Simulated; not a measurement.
`[CH3][Zn][CH2]F` + H₂ → `F[CH2][ZnH]` + CH₄  (hydrogenolysis of a Zn–C bond)

Gas-phase electronic energies from the program, PBE0-D4/def2-TZVP geometries. CBS: MP2 limit from def2 TZ/QZ plus the TZ coupled-cluster correction, frozen cores. This one scheme is used for every species. Functionals use def2-TZVPP. B3LYP here is the variant with VWN-RPA as its local correlation; programs differ in this. Scalar relativity is left out up to krypton. One conformer a species, not always the lowest.

```tsv
level	ΔE (kcal/mol)	difference from CCSD(T)/CBS
PBE-D4	-8.5	-0.2
r2SCAN-D4	-9.1	-0.8
PBE0-D4	-9.8	-1.5
B3LYP-D4	-10.2	-1.9
ωB97X-V	-10.0	-1.7
ωB97M-V	-9.7	-1.4
B2PLYP	-9.9	-1.6
PBE	-9.0	-0.7
r2SCAN	-9.2	-0.9
PBE0	-10.2	-1.9
B3LYP	-11.1	-2.8
HF/def2-TZVPP	-16.1	-7.8
MP2/def2-TZVPP	-7.2	1.1
SCS-MP2/def2-TZVPP	-9.0	-0.7
CCSD/def2-TZVPP	-10.4	-2.1
CCSD(T)/def2-TZVPP	-9.2	-0.9
HF/def2-QZVPP	-15.9	-7.6
MP2/def2-QZVPP	-6.6	1.7
SCS-MP2/def2-QZVPP	-8.5	-0.2
HF/CBS(def2)	-15.9	-7.6
MP2/CBS(def2)	-6.3	2.0
CCSD/CBS(def2)	-9.5	-1.2
CCSD(T)/CBS	-8.3	0
```

Largest T1 diagnostic among the species: 0.014.

From PBE to PBE0 (25 % exact exchange), in def2-TZVPP and without D4, ΔE moves by −1.2 kcal/mol. The D4 term adds +0.9 kcal/mol with B3LYP and +0.5 kcal/mol with PBE0; it sums over pairs of atoms, weighted by their polarisabilities, and B3LYP, whose exchange is more repulsive, gets the larger term.

CCSD(T)/CBS has its own doubt, a few kJ/mol, so smaller differences from it don't rank the levels.

Wall-clock times of runs on species here (2 to 9 atoms): CCSD(T)/def2-TZVPP single point (2 runs), 0.1 to 0.55 s each on 2 threads; B97M-V/def2-TZVPP single point (3 runs), 0.15 to 8.5 s each on 2 threads; CCSD(T)/def2-QZVPP single point (2 runs), 0.15 to 4.8 s each on 2 threads; PBE0-D4/def2-TZVP relaxation (4 runs), 0.15 to 21 s each on 2 to 4 threads. They ran on Intel Xeon 6975P-C or Intel Xeon Platinum 8175M (where recorded). Some hosts were shared, and the program was a development build.
